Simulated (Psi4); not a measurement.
H₄F₄In₂N₂, singlet, geometry from GFN2-xTB (such geometries of metal compounds can be far from the true shape) (core potentials on In). Base run: Psi4 with R2SCAN/def2-SV(P).

Geometry (Å):
```xyz
12

In     1.5639    -0.0433    -0.0288
In    -1.5641     0.0429     0.0079
N      0.0432     1.5118     0.1209
H      0.0562     2.2254    -0.6049
H      0.0643     1.9810     1.0255
F      2.5681    -0.0465     1.6304
F      2.2940    -0.0932    -1.8232
N     -0.0390    -1.5004     0.2148
H     -0.0695    -2.2651    -0.4562
H     -0.0369    -1.9025     1.1515
F     -2.5270     0.1200     1.6893
F     -2.3389     0.0090    -1.7678
```
Charge 0, spin multiplicity 1.
All else is at Psi4's defaults (density fitting).
Base energy -891.23399 Eh.

The base run was repeated with changes; each row names its change, and settings that it needs were set with it.

| change | ΔE vs base (eV) | <S^2> | SCF cycles | dipole (D) |
|---|---|---|---|---|
| base | 0.00 | 0.000 | 9 | 0.67 |
| charge = -1; multiplicity = 2 | -0.50 | 0.752 | 11 | - |
| charge = 1; multiplicity = 4 | 15.97 | 3.766 | 22 | - |
| charge = 0; multiplicity = 3 | 5.20 | 2.005 | 22 | 0.90 |
| charge = 1; multiplicity = 2 | ___ | ___ | 21 | - |
| reference = unrestricted | 0.00 | 0.000 | 9 | 0.67 |

### Question
Complete the blanks.

### Answer

- charge = 1; multiplicity = 2, ΔE vs base (eV): 10.72
- charge = 1; multiplicity = 2, <S^2>: 0.756

Open shells are given as the SCF converged; they aren't shown to be the lowest states, and a large step between rows can be another state.

All states are at the same geometry, so the differences are vertical. Another spin state of an ion may lie lower. Anions depend strongly on diffuse functions, and one that lies above the neutral species isn't bound at this level. A row whose <S^2> is well above S(S+1) is a mixture of spin states.
